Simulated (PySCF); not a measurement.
Intended: C2H9ClN2Si, singlet, geometry from GFN2-xTB, PySCF with CASSCF(10,8)/STO-3G.

PySCF was given this input:
```python
from pyscf import gto, scf, mcscf
import numpy

mol = gto.M(
    atom='''
C     1.675828   -1.477372   -1.141775
C     0.883215   -0.212280   -1.453401
Si   -0.403562    0.211305   -0.122761
N    -1.506754   -1.094898    0.068353
N    -1.180224    1.676187   -0.615761
Cl    0.479653    0.371225    1.711035
H     1.007486   -2.328386   -1.038547
H     2.225095   -1.363895   -0.210197
H     2.389460   -1.692301   -1.935636
H     0.377263   -0.334355   -2.410883
H     1.578680    0.619088   -1.577156
H    -2.092837   -1.358513   -0.704907
H    -1.989340   -1.223142    0.942080
H    -0.624147    2.429736   -0.985455
H    -1.921314    2.051557   -0.045338
''',
    basis='sto-3g',
    charge=0,
    spin=0,
    verbose=4,
)

mf = scf.RHF(mol)
mf.kernel()
mc = mcscf.CASSCF(mf, 8, 10)
mc.fix_spin_(ss=0.0)
mc.max_cycle_macro = 1
mc.kernel()
occ = numpy.linalg.eigvalsh(mc.fcisolver.make_rdm1(mc.ci, mc.ncas, mc.nelecas))[::-1]
ss = mc.fcisolver.spin_square(mc.ci, mc.ncas, mc.nelecas)[0]
print('natural occupations', occ.round(4), ' <S^2>', round(ss, 4))
```

The log (banner, timings and long lists left out):

```
CAS (5e+5e, 8o), ncore = 28, nvir = 11
max_cycle_macro = 1
max_cycle_micro = 4
conv_tol = 1e-07
conv_tol_grad = None
orbital rotation max_stepsize = 0.02
orbital rotation threshold for CI restart = 0.01
augmented hessian ah_max_cycle = 30
augmented hessian ah_conv_tol = 1e-12
augmented hessian ah_linear dependence = 1e-14
augmented hessian ah_level shift = 1e-08
augmented hessian ah_start_tol = 2.5
augmented hessian ah_start_cycle = 3
augmented hessian ah_grad_trust_region = 3
kf_trust_region = 3
kf_interval = 4
ci_response_space = 4
ci_grad_trust_region = 3
with_dep4 0
natorb = False
canonicalization = True
sorting_mo_energy = False
ao2mo_level = 2
internal_rotation = False
******** <class 'pyscf.fci.addons.SpinPenaltyFCISolver'> ********
max. cycles = 50
conv_tol = 1e-08
davidson only = True
linear dependence = 1e-12
level shift = 0.001
max iter space = 12
nroots = 1
pspace_size = 400
spin = None
CASCI E = -927.845553825885  S^2 = 0.0000000
Set conv_tol_grad to 0.000316228
macro iter   1 ( 21 JK    4 micro), CASSCF E = -927.854608879493  dE = -9.05505361e-03  S^2 = 0.0000000
               |grad[o]|=0.0102  |grad[c]|=0.0993  |ddm|=0.0521  |maxRot[o]|= 0.16
1-step CASSCF not converged,   1 macro ( 21 JK   4 micro) steps
CASSCF canonicalization
Density matrix diagonal elements [1.99288779 1.99844577 1.99212242 1.99802522 1.99331189 0.0057737
 0.00913517 0.01029804]
CASSCF energy = -927.854608879493
CASCI E = -927.854608879493  E(CI) = -16.6318571325284  S^2 = 0.0000000
natural occupations [1.9997 1.9994 1.9979 1.9944 1.9835 0.016  0.006  0.003 ]  <S^2> 0.0
```

Q: What went wrong, and how is it mended?

A: max_cycle_macro is too small. The run doesn't converge: `1-step CASSCF not converged,   1 macro ( 21 JK   4 micro) steps`. Mend: leave the default.
```diff
 mc.fix_spin_(ss=0.0)
-mc.max_cycle_macro = 1
 mc.kernel()
```
The mended run converges to -927.87480 Eh.
